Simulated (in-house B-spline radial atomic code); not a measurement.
A calculation on Ba7+: its settings, and results tabulated from the run. Computed with an all-electron radial atomic-structure program (B-spline basis): scalar-relativistic (X2C) BHandHLYP, spin-polarised, spherical fractional occupations, Fermi nucleus of rms radius 4.8378 fm.

Command:
```bash
python run_scf.py task.json out
```
Settings (nuclear radius in fm, mass in u):
```
Z                56
configuration    [Kr] 4d10 5s2 5p1
hamiltonian      x2c
method           bhandhlyp
spin_polarised   True
nucleus          fermi
rms_radius       4.8378
atomic_mass      137.90525
speed_of_light   137.035999084
```

Output (hartree, bohr):
```
 radial grid: 67 intervals, B-splines of order 8, outer radius 18.8312 bohr

 iter        energy (Eh)    residual
    1       -8093.444588    1.31e+00
    2       -8115.561624    6.70e-01
    3       -8122.461461    1.82e-01
    4       -8123.011358    5.18e-02
    5       -8123.046099    2.25e-02
    6       -8123.055572    2.20e-03
    7       -8123.055593    2.04e-04
    8       -8123.055593    2.09e-05
    9       -8123.055593    4.77e-07

 total energy                     -8123.05559
 kinetic                            8673.8829
 electron-nucleus                 -19601.1214
 Hartree                            3001.4041
 exact exchange                      -97.1101
 exchange-correlation               -100.1111

 orbital      occ     eigenvalue          <r>       <r^2>       <1/r>       r_max
 1s up      1.000     -1377.8726    0.0249361 0.000853971     64.1148     0.01566
 1s down    1.000     -1377.8683    0.0249361 0.000853967     64.1149     0.01566
 2s up      1.000      -222.5095     0.109105   0.0141078     14.6637     0.09271
 2s down    1.000      -222.5073     0.109105   0.0141076     14.6637     0.09271
 2p up      3.000      -199.9456    0.0958591   0.0112335     13.3576     0.07427
 2p down    3.000      -199.9413    0.0958601   0.0112337     13.3575     0.07427
 3s up      1.000       -50.3697     0.290944     0.09686     5.21542      0.2661
 3s down    1.000       -50.3654     0.290941   0.0968569      5.2153      0.2661
 3p up      3.000       -43.0245     0.288963   0.0968948     4.82812      0.2603
 3p down    3.000       -43.0186     0.288975   0.0969017      4.8278      0.2603
 3d up      5.000       -32.2697     0.266044   0.0834984      4.5423       0.215
 3d down    5.000       -32.2663     0.266038   0.0834933     4.54237       0.215
 4s up      1.000       -12.7913      0.67195    0.509002     2.12001      0.6242
 4s down    1.000       -12.7806     0.672049    0.509076     2.11919      0.6244
 4p up      3.000       -10.3546     0.712201    0.575985     1.93019      0.6523
 4p down    3.000       -10.3425     0.712367     0.57613     1.92915      0.6526
 4d up      5.000        -6.7395     0.789974    0.721193     1.66838      0.6929
 4d down    5.000        -6.7300     0.788595    0.718215     1.67052      0.6929
 5s up      1.000        -4.2108      1.50207     2.50963    0.888456       1.408
 5s down    1.000        -4.1297      1.50103     2.50848    0.890699       1.405
 5p up      1.000        -3.3730      1.66484      3.0889     0.78762       1.552
```


Caution: exact exchange at fractional occupations of open shells leaves self-interaction of up to several eV.

One-electron X2C: radii and densities carry no picture-change correction, so inner-shell <1/r> comes out high (for 1s by about 2 % at Z = 33, 5 % at 54, 10 % at 75, 30 % at 118) and <r> low.

Timing: the calculation behind this took 0.23 s of wall time on one thread (processor not recorded).
